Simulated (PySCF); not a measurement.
**Rn⁺ (radon, charge +1) across methods**

[Xe] 4f14 5d10 6s2 6p5, 2P determinant. Calculation: PySCF 2.14, in def2-QZVPPD with the def2 core potential (60 electrons); a scalar-relativistic core potential.

```tsv
method	E (hartree)	mean ε 6s β (eV)	mean ε 6p α (eV)	mean ε 6p β (eV)	Σ⟨r²⟩ (bohr²)	⟨S²⟩
r2SCAN0	-288.3429	-32.440	-17.942	-17.061	58.33	0.755
r2SCAN	-288.3914	-30.705	-16.756	-15.916	58.35	0.755
PBE0	-288.2794	-32.111	-17.645	-16.850	58.39	0.753
LDA	-287.9312	-30.650	-16.467	-15.800	58.52	0.751
PBE	-288.2858	-30.253	-16.320	-15.601	58.51	0.753
UHF	-287.14866	-36.406	-20.661	-19.573	58.85	0.759
TPSSh	-288.1875	-31.064	-16.940	-16.184	58.44	0.753
wB97X	-288.3087	-34.825	-19.851	-19.128	58.49	0.752
```

Q: Estimate the same row for PW91.

A: E (hartree) = -288.3863; mean ε 6s β (eV) = -30.333; mean ε 6p α (eV) = -16.374; mean ε 6p β (eV) = -15.664; Σ⟨r²⟩ (bohr²) = 58.50; ⟨S²⟩ = 0.752.

Energies and moments cover only the electrons outside the core potential. Spin-orbit coupling, absent here, splits the open shell strongly.
